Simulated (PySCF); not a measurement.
Geometry (Å), X unknown:
| atom | x | y | z |
| --- | --- | --- | --- |
| X1 | 0.02 | 0.02 | 0.00 |
| C2 | 0.00 | -0.01 | 2.21 |
| H3 | -0.44 | 0.90 | 2.61 |
| H4 | 1.01 | -0.11 | 2.62 |
| H5 | -0.59 | -0.86 | 2.58 |
| C6 | 0.01 | 0.02 | -2.21 |
| H7 | -1.02 | 0.02 | -2.59 |
| H8 | 0.51 | -0.87 | -2.61 |
| H9 | 0.51 | 0.90 | -2.61 |

Total charge 0, multiplicity 1, GFN2-xTB geometry.

GIAO shieldings of the other atoms, PBE, x2c-SVPall-2c with free s on X and x2c-SVPall-2c elsewhere, two-component X2C with screened spin–orbit coupling, IEF-PCM water (PySCF).

```
            atoms  spin-free (ppm)  with spin–orbit (ppm)
            C2/C6            195.9                  185.3
H3/H4/H5/H7/H8/H9            31.86                  31.83
```

The difference holds spin–orbit coupling.

What is X, and roughly what is its own shielding with spin–orbit coupling?

Answers

X is cadmium (Cd); σ = 3948 ppm at X1. The compound is `[CH3][Cd][CH3]`, C2H6Cd.

Cost: of two timed runs behind this (inputs of 9 atoms), the shorter took 7.1 s of wall time and the longer 16 s, on one thread of Intel Xeon 6975P-C. The hosts were shared with other jobs, which can slow a run.
